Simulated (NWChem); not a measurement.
```json
[
 {"": "A", "SMILES": "C[O][AlH][F]", "formula": "CH4AlFO", "geometry optimised at": "PBE0/def2-SVP"},
 {"": "B", "SMILES": "[NH2][GeH]([F])[F]", "formula": "GeNH3F2", "geometry optimised at": "PBE0/def2-SVP"},
 {"": "C", "SMILES": "[I][GaH][I]", "formula": "GaHI2", "geometry optimised at": "PBE0/def2-SVP"},
 {"": "D", "SMILES": "FBBr", "formula": "BHBrF", "geometry optimised at": "PBE0/def2-SVP"}
]
```

Task: Rank by dipole moment, lowest first, as NWChem gives it at PW91/def2-SVP; def2 core potentials past Kr. Flexible species stand in one conformer each, which need not be the lowest.

Result: D (0.45 D), C (0.83 D), A (1.27 D), B (2.88 D)
